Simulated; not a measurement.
Consider the ligand exchange at the Si–C bond: `O[SiH](Cl)CCl` + NH₃ → `N[SiH](O)Cl` + `CCl`.

Gas-phase electronic energies from the program, PBE0-D4/def2-TZVP geometries. CCSD(T)/CBS adds triple-zeta CCSD(T) − MP2 to the extrapolated MP2 energy (def2 sets, frozen cores). This one scheme is used for every species. One conformer a species, not always the lowest.

```csv
species,CCSD/CBS(def2) energy (Eh)
`O[SiH](Cl)CCl`,-1324.34281
NH₃,-56.50119
`N[SiH](O)Cl`,-881.25477
`CCl`,-499.61680
```

Question: Work out ΔE.

Answer: ΔE = (-881.25477) + (-499.61680) − (-1324.34281) − (-56.50119) = -0.02757 Eh = -0.75 eV. CCSD(T)/CBS gives -0.72 eV.

Largest T1 diagnostic among the species: 0.010.

The D4 term adds +0.07 eV with B3LYP and +0.04 eV with PBE0; it sums over pairs of atoms, weighted by their polarisabilities, and B3LYP, whose exchange is more repulsive, gets the larger term. In def2-TZVPP, CCSD(T) changes the Hartree–Fock value by +0.19 eV (the triples alone add +0.03 eV) and MP2 changes it by +0.18 eV.

B3LYP here is the variant with VWN-RPA as its local correlation; programs differ in this.

Wall-clock times of runs on species here (4 to 9 atoms): PBE0-D4/def2-TZVPP single point (4 runs), 0.46 to 6 s each; CCSD(T)/def2-TZVPP single point (4 runs), 1.6 s to 3.4 min each. They ran on 2 to 4 threads of AMD EPYC 7R13 or Arm Neoverse N1 (where recorded). Some hosts were shared with other jobs. The program was a development build.
